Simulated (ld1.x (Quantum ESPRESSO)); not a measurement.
## Md: one change to a TM potential, before and after

Md (Z = 101), norm-conserving Troullier–Martins (Kleinman–Bylander form), made with ld1.x (Quantum ESPRESSO) 7.5 (LDA (PZ), scalar-relativistic). Core [Xe] 4f14 5d10 5f12, reference 6s2 6p6 6d1 7s1 7p0 (charge +1). Waves: 6p (bound): rc 1.90 bohr; 6d (bound): rc 2.95 bohr; 6s (bound): rc 1.15 bohr. Local part: the s channel. Core correction: none.

Occupied shells without a wave of their own: 7s. They enter only through the test configuration that unscreens the potential.

All-electron outer shells of the reference configuration (LDA (PZ), scalar-relativistic, ld1.x):

```json
{"shell": "6s", "level (eV)": "-73.59", "outermost node (bohr)": "0.65", "outermost maximum (bohr)": "1.12"}
{"shell": "6p", "level (eV)": "-35.75", "outermost node (bohr)": "0.75", "outermost maximum (bohr)": "1.36"}
{"shell": "5f", "level (eV)": "-17.34", "outermost node (bohr)": "0.36", "outermost maximum (bohr)": "0.80"}
{"shell": "7s", "level (eV)": "-10.96", "outermost node (bohr)": "1.45", "outermost maximum (bohr)": "2.85"}
{"shell": "6d", "level (eV)": "-7.81", "outermost node (bohr)": "0.89", "outermost maximum (bohr)": "2.09"}
{"shell": "7p", "level (eV)": "-5.77", "outermost node (bohr)": "1.88", "outermost maximum (bohr)": "3.99"}
```

Change: all radii scaled by about 1.18 (s 1.36, p 2.24, d 3.48 bohr).

Cutoffs: the cutoffs (Ry, on a coarse ladder) from which the occupation-weighted sum of valence levels, in a spherical-Bessel basis at the reference potential, stays within 10 and 1 mRy of its value at 400 Ry; they do not see the model core or the augmentation charge, which bear on the density cutoff. Errors are all-electron minus pseudo energies relative to the spin-unpolarised reference configuration. Spin-polarised tests are left out, since the open f shell is frozen unpolarised in the core.

Problem. What does the change do?

Solution. The potential gets softer (110 Ry and 160 Ry → 80 Ry and 140 Ry); of the 7 tests that both files solve, the error grows in 1 and shrinks in 1 by more than 15 % and 0.3 meV (median size 108.2 → 117.9 meV); neither file shows a bound ghost. A larger radius leaves more room for a smooth pseudo-wave, so fewer plane waves are needed.

| quantity | base | changed |
| --- | --- | --- |
| cutoff, loose | 110 Ry | 80 Ry |
| cutoff, tight | 160 Ry | 140 Ry |
| loose cutoff by channel (10 mRy a level) | p 30 Ry, d 12 Ry, s 70 Ry | p 12 Ry, d 10 Ry, s 70 Ry |
| bound ghosts | none | none |
| largest miss of a reference level, eV | 0.11 | 0.12 |
| error for 6s2 6p6 6d1 7s2 7p0, meV [ΔE -7.98 eV] | +100 | +110 |
| error for 6s2 6p6 6d1 7s0 7p0, meV [ΔE 14.12 eV] | -132 | -149 |
| error for 6s2 6p6 6d0 7s0 7p0, meV [ΔE 33.40 eV] | -203 | -208 |
| error for 6s2 6p6 6d1 7s0 7p2, meV [ΔE 0.74 eV] | -41 | -7.3 |
| error for 6s2 6p6 6d2 7s0 7p0, meV [ΔE 3.23 eV] | -108 | -118 |
| error for 6s2 6p5 6d1 7s2 7p0, meV [ΔE 25.89 eV] | -65 | -75 |
| error for 6s2 6p6 6d0 7s2 7p0, meV [ΔE -3.04 eV] | +123 | +141 |

Base: The 7s level has no wave, so the channel is fitted at the deeper level alone: the likely source of the large errors. Changed file: The 7s level has no wave, so the channel is fitted at the deeper level alone: the likely source of the large errors.

Timing: of two timed runs behind this, the shorter needed 3 s of wall time and the longer 3.1 s, on one thread (processor not recorded).
